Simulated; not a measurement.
Results of a calculation; reference values are marked as such.
Charge is removed step by step from the 2p down level of Am, starting from [He] 2s2 2p(up 3, down 3) 3s2 3p6 3d10 4s2 4p6 4d10 4f14 5s2 5p6 5d10 5f7 6s2 6p6 7s2. Code: a radial shooting solver on a logarithmic mesh with Libxc functionals. Model: scalar-relativistic Kohn-Sham, r2SCAN, spin-polarised, spherical densities, finite nucleus; open shells are filled with parallel spins first (spin-orbit coupling, left out, can overturn this in heavy ions); meta-GGA in the generalised Kohn-Sham scheme; Fermi nuclear charge, rms radius 5.9048 fm.

removed (e)  E - E(0) (eV)  eigenvalue (eV)  E minus straight line (eV)
0                    0.000         -19554.7                       0.000
0.1                 1952.1         -19585.3                     -13.812
0.2                 3907.3         -19616.0                     -24.552
0.3                 5865.5         -19646.6                     -32.221
0.4                 7826.8         -19677.3                     -36.819
0.5                 9791.2         -19707.9                     -38.346
0.6                11758.7         -19738.5                     -36.806
0.7                13729.2         -19769.1                     -32.198
0.8                15702.8         -19799.6                     -24.526
0.9                17679.4         -19830.2                     -13.792
1                  19659.1         -19860.7                       0.000

Removing the whole electron costs 19659.1 eV by Delta-SCF, against 19554.7 eV from minus the eigenvalue at the starting occupation. Slater's transition state (half an electron removed) gives 19707.9 eV. Integrating minus the eigenvalue over the occupation (Janak's theorem) gives 19707.8 eV. In this scalar-relativistic scheme the density is built from large components alone, so the theorem holds only approximately. The mean slope of the eigenvalue, de/dn, is 306 eV per electron.

Cost: 11 timed runs behind this took 0.39 to 2.2 s of wall time each (median 0.45 s), on one thread (processor not recorded).
